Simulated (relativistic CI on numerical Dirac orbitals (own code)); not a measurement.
**Ts XXIII: q coefficients and field-shift factors**

These numbers are calculated, not measured: Dirac-Coulomb-Breit CI, orbitals from a KLI potential per configuration, derivatives by finite differences, unscaled Slater integrals, QED left out (own radial code, finite nucleus).

Configurations in the expansion (outside the closed core [Xe] 4f14 5d10 6p6): 5f9 6s2, 5f11, 5f10 6s, 5f10 7s, 5f9 7s2. Levels of other configurations are missing.

With x = (α/α₀)² − 1 an excitation energy changes as ω = ω₀ + qx; K = 2q/ω₀ is the relative enhancement. Terms are leading LS components, so labels can repeat. The field-shift factor is F = δν/δ⟨r²⟩ for the transition from the lowest level.

Lowest level 5f9 6s2 4I°_15/2.

| Level | ω₀ (cm⁻¹) | q (cm⁻¹) | K | F (GHz/fm²) |
| --- | --- | --- | --- | --- |
| 5f9 6s2 4F°_9/2 | 16267.9 | -1586 | -0.195 | 3.09 |
| 5f9 6s2 4G°_11/2 | 22023.6 | 1478 | 0.134 | 6.52 |
| 5f9 6s2 2P°_3/2 | 29514.9 | -3202 | -0.217 | 5.52 |
| 5f9 6s2 2D°_5/2 | 50005.5 | 1565 | 0.0626 | 13.8 |
| 5f9 6s2 2F°_7/2 | 57094.5 | 11320 | 0.397 | 17.7 |
| 5f9 6s2 6H°_13/2 | 67869.8 | 69010 | 2.03 | 63.4 |
| 5f9 6s2 6H°_15/2 | 74926.9 | 61590 | 1.64 | 60.4 |
| 5f9 6s2 6F°_11/2 | 79165.8 | 69460 | 1.75 | 67.2 |
| 5f9 6s2 4F°_7/2 | 82281.4 | 66920 | 1.63 | 65.4 |
| 5f9 6s2 6F°_9/2 | 83221.5 | 69140 | 1.66 | 66.8 |
| 5f9 6s2 4K°_17/2 | 90637.1 | 62140 | 1.37 | 65.5 |
| 5f9 6s2 4D°_1/2 | 90753.4 | 66220 | 1.46 | 67.6 |
| 5f9 6s2 4D°_5/2 | 93167.8 | 68240 | 1.46 | 69.1 |

At this charge energies of transitions that change n are usually good to better than 1 %, and those within a shell (Δn = 0) to a few per cent. Terms inside the open d or f shell come out 10 to 20 % too wide with unscaled integrals.
